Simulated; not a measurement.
Consider the formal exchange of groups at the Al–C bond: `C[SiH2][CH2][AlH2]` + `CC[SiH2]F` → `C[CH]([AlH2])[SiH2]F` + `C[SiH2]C`.

Isolated molecules relaxed with PBE0-D4/def2-TZVP; ΔE leaves out vibrations. CBS: MP2 limit from def2 TZ/QZ plus the TZ coupled-cluster correction, frozen cores. This one scheme is used for every species. DFT in def2-TZVPP. One conformer a species, not always the lowest. Close contacts that the SMILES don't draw, and that count in the energies: F···Al 2.07 Å in `C[CH]([AlH2])[SiH2]F`.

```csv
level,ΔE (kJ/mol)
B2PLYP,-4.6
PBE,-9.0
HF/def2-TZVPP,9.4
HF/def2-QZVPP,8.9
```

Task: What does CCSD(T)/CBS give? (Best estimate.)

Result: The calculation gave: -7.1 kJ/mol. The listed levels differ from it by 2.5, -1.9, 16.5, 16.0 kJ/mol.

Largest T1 diagnostic among the species: 0.011.

In def2-TZVPP, CCSD(T) changes the Hartree–Fock value by −15.8 kJ/mol (the triples alone add −2.8 kJ/mol) and MP2 changes it by −16.3 kJ/mol.

CCSD(T)/CBS has its own doubt, a few kJ/mol and more with outer-core shells, so smaller differences from it don't rank the levels.

Wall-clock times of runs on species here: PBE0-D4/def2-TZVP vibrational analysis (3 runs), 87 s to 2.7 min each. They ran on 2 to 4 threads of AMD EPYC 7R13 (where recorded), plus one NVIDIA H100 GPU for one of the runs. Some shared hosts and GPUs; development build.
